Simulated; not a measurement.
## Worked example: a bond strength in C2H5InO (SMILES C[C](=O)[InH2])

The species is C2H5InO (9 atoms), meant as a singlet with charge 0. SMILES: `C[C](=O)[InH2]`. Geometry: optimised at B3LYP/def2-SVP.

```csv
atom,x (Å),y (Å),z (Å)
C,0.3512,1.2072,-0.8531
C,0.6029,-0.0785,-0.1019
O,1.6969,-0.5986,-0.0456
In,-0.8779,-1.3137,1.0520
H,1.2788,1.5763,-1.3199
H,-0.4211,1.0370,-1.6226
H,-0.0521,1.9633,-0.1578
H,-1.6028,-2.6917,0.2700
H,-0.9758,-1.1015,2.7786
```

Wanted: the dissociation energy of the H5–C1 bond into doublet H and doublet C2H4InO (shapes relaxed at B3LYP/def2-SVP, no zero-point term). 1 Eh = 2625.50 kJ/mol = 27.2114 eV. Totals in Eh; open shells run unrestricted unless said.

| level | program | C2H5InO | doublet H | doublet C2H4InO |
| --- | --- | --- | --- | --- |
| PBE/def2-SVP (core potential) | unnamed code | -344.221905 | -0.498629 | -343.584217 |
| B3LYP/def2-SVP (core potential) | unnamed code | -344.476768 | -0.501259 | -343.834580 |
| wB97M-V/def2-SVP (core potential) | unnamed code | -344.280067 | -0.491712 | -343.644361 |

Task: Work out the dissociation energy at each level.

Result: 
1. PBE/def2-SVP (core potential): (-0.498629) + (-343.584217) − (-344.221905) = 0.139059 Eh = 365.1 kJ/mol = 3.78 eV.
2. B3LYP/def2-SVP (core potential): (-0.501259) + (-343.834580) − (-344.476768) = 0.140929 Eh = 370.0 kJ/mol = 3.83 eV.
3. wB97M-V/def2-SVP (core potential): (-0.491712) + (-343.644361) − (-344.280067) = 0.143994 Eh = 378.1 kJ/mol = 3.92 eV.

The levels span 365 to 378 kJ/mol; no measured value is set beside them. A bond enthalpy at 298 K also holds the loss of zero-point energy and thermal terms.

Cost: 9 timed runs behind this needed 0.06 to 19 s of wall time each (median 2.3 s), on one thread of Arm Neoverse V2. Launch command of the longest: `dft run input.yaml --threads 1 --pin off --max-ram 3480MiB --events-out events.jsonl --progress --plain --runs-dir runs`. The hosts were shared, and the program was a development build.
